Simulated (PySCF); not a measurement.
The same groups moved round the core (styrene silyl+vinyl). Gas-phase values, no solvent. One relaxed conformer stands for each flexible species; it need not be the lowest. Strings in code marks are SMILES. All members: neutral, multiplicity 1. Level: B3LYP-D3(BJ)/def2-TZVP // B3LYP-D3(BJ)/def2-SVP (PySCF), beside PBE-D3(BJ)/def2-TZVP // B3LYP-D3(BJ)/def2-SVP (PySCF) at the same geometries. B3LYP has the VWN-RPA correlation part, as in Gaussian. 

```
species                                                                     HOMO–LUMO gap, PBE (eV)  HOMO–LUMO gap, B3LYP-D3(BJ) (eV)
--------------------------------------------------------------------------  -----------------------  --------------------------------
`C=C/C=C\c1ccc([SiH3])cc1` (C–C–C–C torsion 175°, C–C–C–C torsion 148°)                        3.05                              4.37
`C=C/C=C(\[SiH3])c1ccccc1` (C–C–C–C torsion -178°, Si–C–C–C torsion -142°)                     3.06                              4.39
`C=C/C([SiH3])=C\c1ccccc1` (C–C–C–Si torsion -18°, C–C–C–C torsion 148°)                       3.12                              4.45
`C=C/C=C\c1cccc([SiH3])c1` (C–C–C–C torsion -175°, C–C–C–C torsion -146°)                      3.15                          withheld
`C=CC(=C)c1ccc([SiH3])cc1` (C–C–C–C torsion -170°, C–C–C–C torsion -127°)                      3.64                              5.06
`C=C/C=C(/[SiH3])c1ccccc1` (C–C–C–C torsion -180°, Si–C–C–C torsion -89°)                      3.65                              5.11
`C=CC(=C)c1ccccc1[SiH3]` (C–C–C–C torsion -176°, C–C–C–C torsion -110°)                        3.81                              5.28
```

**Question.** Fit y = a + b·x, y being the HOMO–LUMO gap at the first level, to the 6 complete rows by least squares, with x = the PBE value in eV. Give a, b and the rms residual, and predict the withheld value.

**Answer.** Means of the 6 rows: x̄ = 3.3883, ȳ = 4.7767 eV. Σ(x − x̄)² = 0.60388 and Σ(x − x̄)(y − ȳ) = 0.72297, so b = 1.197 and a = ȳ − b·x̄ = 0.721 eV. The rms residual is 0.012 eV. At x = 3.15 the line gives 4.49 eV. The run for `C=C/C=C\c1cccc([SiH3])c1` (C–C–C–C torsion -175°, C–C–C–C torsion -146°) gave 4.48 eV, so the line is off by 0.01 eV, within twice the rms residual.

Codes: PySCF.
